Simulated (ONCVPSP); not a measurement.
## LDA (Perdew-Zunger) ONCV dataset for Yb, scalar-relativistic all-electron reference.

ytterbium, optimised norm-conserving Vanderbilt (ONCV), made with ONCVPSP 4.0.1 (LDA (Perdew-Zunger), scalar-relativistic). Core [Kr] 4d10 4f14, reference 5s2 5p6 6s2. Waves: 5s+6s: rc 2.15 bohr, ncon 5, nbas 9, qcut 7.2 1/bohr, 3 projectors, debl 0.9 Ha; 5p: rc 2.30 bohr, ncon 5, nbas 8, qcut 5.6 1/bohr, 2 projectors, debl 2.6 Ha; d scattering state at 0.05 Ha: rc 2.30 bohr, ncon 5, nbas 8, qcut 5 1/bohr, 1 projector. Local part: polynomial inside 1.90 bohr (lpopt 5, dvloc0 -1 Ha). Core correction: Teter function, fcfact 6, rcfact 1.15.

All-electron outer shells of the reference configuration (LDA (Perdew-Zunger), scalar-relativistic, ld1.x):

```tsv
shell	level (eV)	outermost node (bohr)	outermost maximum (bohr)
5p	-27.58	0.62	1.24
6s	-4.08	1.46	3.20
4f	-3.24	–	0.49
```

Q: Does this generation succeed?

A: No. ONCVPSP 4.0.1 stopped with "sratom123: lschfb convergence ERROR n,l,iter= 4 3 2": the all-electron bound-state solver failed for one shell.

Cost: the ONCVPSP run behind this lasted 0.02 s of wall time on one thread (processor not recorded).
